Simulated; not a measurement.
Values are calculated unless marked as measured or tabulated.
Species: Pu. Configuration: [Rn] 5f8 (not the ground configuration).

Level of theory: scalar-relativistic Kohn-Sham, r2SCAN, spin-unpolarised, spherical densities, finite nucleus; meta-GGA in the generalised Kohn-Sham scheme; Fermi nuclear charge, rms radius 5.8948 fm (a radial shooting solver on a logarithmic mesh with Libxc functionals).

Energy parts (eV):
| part | energy |
|---|---|
| total | -804160.79 |
| kinetic | 953068.06 |
| electron-nucleus | -2042679.00 |
| Hartree | 298814.24 |
| exchange-correlation | -13364.09 |

Orbitals (lengths in bohr, moments of r in powers of bohr; <r^-3> diverges for s and p1/2; r(max) is where P^2 peaks; r(90%) holds 90 % of the orbital's charge):
orbital  occ.  eigenvalue (eV)    r(max)  <r^-3>       <r^4>  r(90%)
1s          2        -122308.3  0.007815       -   1.748e-07  0.0245
2s          2        -23093.20   0.04671       -  0.00002367  0.0868
2p          6        -19048.59   0.04015   52100  0.00002202  0.0851
3s          2        -5883.532    0.1323       -   0.0008320   0.210
3p          6        -4762.628    0.1356   12770    0.001009   0.221
3d         10        -3816.991    0.1111    1387   0.0007831   0.208
4s          2        -1523.627    0.2944       -     0.01660   0.442
4p          6        -1156.494    0.3154    3396     0.02324   0.481
4d         10        -795.2994    0.3184   338.2     0.02910   0.511
4f         14        -417.1599    0.2761   76.11     0.03250   0.526
5s          2        -338.7859    0.6098       -      0.2959   0.904
5p          6        -224.5314    0.6774   811.8      0.4891    1.03
5d         10        -105.5258    0.7623   66.65       1.004    1.23
5f          8          -0.2293     1.001   5.177        9849    5.14
6s          2         -48.5008     1.304       -       7.800    2.05
6p          6         -22.2729     1.577   118.1       21.00    2.63

The highest occupied level is 5f at -0.229 eV. Summed over all electrons, <r^2> = 242.2 bohr^2, which gives a Langevin (diamagnetic) susceptibility term of -192 x 10^-6 cm^3/mol. The electron density at the nucleus is 8.022e+06 e/bohr^3 (large components only). The density falls to 0.001 e/bohr^3 at r = 4.32 bohr.

The run behind this took 0.54 s (wall time) on one thread (processor not recorded).
